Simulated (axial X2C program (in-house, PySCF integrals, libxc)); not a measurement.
Excited states of FlH⁺ by EOM-EE-CCSD

Calculated with an axial X2C code built on PySCF integrals: two-component X2C with atomic mean-field Coulomb and Gaunt terms, Gaussian nuclei, basis Fl dyall-acv3z, H dyall-av3z with contracted cores.

R = 1.775 Å (near the PBE0 minimum at charge 1 of the determinant lowest at the starting distance; the state shown can have its own minimum elsewhere).

Hartree–Fock spinors of FlH⁺ (one of each Kramers pair; a window near the gap, which can cut inner shells):

```csv
ω,occupied,ε (eV),character
3/2,yes,-32.36,100% Fl d
1/2,yes,-28.16,"82% Fl d, 8% H s, 6% Fl s"
5/2,yes,-27.82,100% Fl d
3/2,yes,-27.74,98% Fl d
1/2,yes,-26.57,"61% Fl s, 15% Fl d, 12% H s"
1/2,yes,-17.60,"61% Fl p, 25% H s, 6% Fl s"
1/2,no,-6.47,"62% Fl p, 16% H s, 12% H p"
3/2,no,-4.33,"83% Fl p, 15% H p"
1/2,no,-2.96,"54% Fl s, 31% H s, 9% Fl p"
1/2,no,-2.09,"64% Fl p, 19% Fl d, 6% Fl s"
1/2,no,-2.02,"85% Fl p, 9% H s, 4% Fl d"
3/2,no,-1.62,98% Fl p
```

Vertical excitation energies from the closed-shell determinant state of FlH⁺:

| Ω | excitation (eV) | cm⁻¹ | hole of the leading pair | particle of the leading pair | weight of the pair (for Ω = 0 its time-reversed partner can hold as much again) | singles weight |
| --- | --- | --- | --- | --- | --- | --- |
| 0⁻ | 2.972 | 23974 | 38% Fl pσ, 27% H sσ, 23% Fl pπ | 51% Fl pπ, 22% H sσ, 6% H pπ | 0.49 | 0.97 |
| 1 | 3.120 | 25165 | 38% Fl pσ, 28% H sσ, 23% Fl pπ | 51% Fl pπ, 22% H sσ | 0.97 | 0.97 |
| 0⁺ | 4.706 | 37957 | 38% Fl pσ, 23% Fl pπ, 22% H sσ | 58% Fl pπ, 13% H sσ, 10% Fl pσ | 0.47 | 0.95 |
| 2 | 6.569 | 52986 | 38% Fl pσ, 25% H sσ, 23% Fl pπ | 82% Fl pπ, 15% H pπ | 0.94 | 0.94 |
| 1 | 6.669 | 53787 | 38% Fl pσ, 25% H sσ, 23% Fl pπ | 83% Fl pπ, 15% H pπ | 0.94 | 0.95 |
| 0⁻ | 8.781 | 70826 | 38% Fl pσ, 25% H sσ, 23% Fl pπ | 32% Fl pσ, 14% Fl pπ, 13% H pσ | 0.47 | 0.96 |
| 1 | 8.877 | 71595 | 38% Fl pσ, 25% H sσ, 23% Fl pπ | 31% Fl pσ, 15% Fl pπ, 13% H pσ | 0.93 | 0.95 |
| 0⁺ | 9.636 | 77723 | 38% Fl pσ, 23% Fl pπ, 21% H sσ | 21% Fl pσ, 20% H sσ, 19% Fl sσ | 0.29 | 0.68 |
| 0⁺ | 10.620 | 85659 | 38% Fl pσ, 25% H sσ, 23% Fl pπ | 51% Fl sσ, 40% H sσ | 0.31 | 0.74 |

This point took 45 s on 1 thread of Arm Neoverse V2, with other jobs on the host.

Reference electrons by ω block (each with its −ω partner): 1/2: 30, 3/2: 17, 5/2: 8, 7/2: 2. 14 electrons of FlH⁺ correlated (inner shells frozen), 88 natural virtual spinors (a truncated set); levels can be off by some tenths of an eV. Roots sought by Ω: (0: 5, 1: 4, 2: 3, 3: 1); the list ends where they run out and leaves out roots under 60 % singles weight. The solver can skip a root, and states that need a further excitation, which the method places far too high, are missing though they may lie low or lowest. T1 of the reference 0.014 (Lee–Taylor). Number of frozen shells: Fl 6 s, 5 p, 3 d, 2 f; H none.
